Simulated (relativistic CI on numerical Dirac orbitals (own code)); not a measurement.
Radial Dirac CI calculation of Mc³⁺.

Command:

```sh
python run_levels.py task.json out
```

Input:

```
atom Mc  Z=115  charge=3  electrons=112
nucleus A=290  rms_radius_fm=6.1036
hamiltonian dirac-coulomb  breit=on  qed=on  c_scale=1
orbitals kli  potential=per-configuration
slater_scale 1.2
correlation none
mixing on
grid step=0.0125 r_max=40.45
scf mixing=0.4 start=green max_iterations=150 tolerance=2e-08 node_fill=0
configurations
  [Rn] 5f14 6d10 7s2
  [Rn] 5f14 6d10 7s 7p
  [Rn] 5f14 6d10 7p2
end
```

Output:

```
SCF 1: [Rn] 5f14 6d10 7s2
 iter      energy (Ha)   residual   last orbital (Ha)
    1    -50855.014526   3.79e+00     -3.20349
    2    -50935.391810   1.74e+00     -2.08628
    3    -50945.321800   5.65e-01     -1.76389
    4    -50946.503857   1.55e-01     -1.78585
    5    -50946.578168   3.45e-02     -1.75007
    6    -50946.584397   1.24e-02     -1.73613
    7    -50946.586241   7.60e-03     -1.74277
    8    -50946.586006   8.71e-04     -1.74065
    9    -50946.585976   8.71e-05     -1.74024
   10    -50946.585972   3.00e-06     -1.74020
   11    -50946.585972   3.54e-07     -1.74020
   12    -50946.585972   6.09e-08     -1.74020
   13    -50946.585972   1.48e-09     -1.74020
SCF 2: [Rn] 5f14 6d10 7s 7p
 iter      energy (Ha)   residual   last orbital (Ha)
    1    -50854.954542   3.79e+00     -1.84321
    2    -50934.830991   1.74e+00     -1.23813
    3    -50944.759365   5.66e-01     -1.07483
    4    -50945.936887   1.53e-01     -1.07618
    5    -50946.007434   3.74e-02     -1.06031
    6    -50946.014560   1.28e-02     -1.05266
    7    -50946.016313   1.01e-02     -1.05598
    8    -50946.016092   9.44e-04     -1.05464
    9    -50946.016065   8.42e-05     -1.05442
   10    -50946.016060   8.01e-06     -1.05441
   11    -50946.016061   8.27e-07     -1.05441
   12    -50946.016061   7.96e-08     -1.05441
   13    -50946.016061   9.14e-10     -1.05441
SCF 3: [Rn] 5f14 6d10 7p2
 iter      energy (Ha)   residual   last orbital (Ha)
    1    -50854.792670   3.78e+00     -1.84321
    2    -50934.185786   1.74e+00     -1.24234
    3    -50944.116322   5.67e-01     -1.08315
    4    -50945.291277   1.49e-01     -1.08741
    5    -50945.358722   3.68e-02     -1.07200
    6    -50945.366549   1.27e-02     -1.06460
    7    -50945.367977   8.42e-03     -1.06785
    8    -50945.367861   4.98e-04     -1.06664
    9    -50945.367864   7.05e-05     -1.06648
   10    -50945.367861   8.93e-06     -1.06648
   11    -50945.367862   5.84e-07     -1.06648
   12    -50945.367862   5.17e-08     -1.06648
   13    -50945.367862   1.09e-09     -1.06648
orbital energies (Ha): 5f5/2 -5.3358  5f7/2 -5.0473  6s -7.5269  6p1/2 -5.9597  6p3/2 -3.8595  6d3/2 -2.0177  6d5/2 -1.8324  7s -1.7402
configuration averages (Ha): Dirac-Coulomb, Breit, QED
  7s2                         -50946.585972   88.856996   62.668802
  7s 7p                       -50946.016061   88.856451   62.665902
  7p2                         -50945.367862   88.855889   62.662890
levels: no., configuration, term, J, E (cm-1), weight
   1 7s2                    1S   0                0.0  0.98
   2 7s 7p                  3P*  0            71163.0  1.00
   3 7s 7p                  3P*  1            84333.4  0.85
   4 7s 7p                  3P*  2           144277.7  1.00
   5 7s 7p                  1P*  1           167613.9  0.85
   6 7p2                    3P   0           190220.1  0.75
   7 7p2                    3P   1           242741.2  1.00
   8 7p2                    1D   2           249207.8  0.59
   9 7p2                    3P   2           313392.7  0.59
  10 7p2                    1S   0           330931.3  0.75
lowest total energy -50795.081626 Ha
end: converged
```

Against the reference input this run has: end of the grid at 40.45 bohr, Slater scale 1.2, node fill of the KLI weights 0. The reference run ends at -50795.109378 Ha with Breit and QED terms.

With so few configurations and no correlation, terms lie too far apart (by 10 to 50 % or more near neutrality), their order can be wrong, and levels of other configurations are missing.
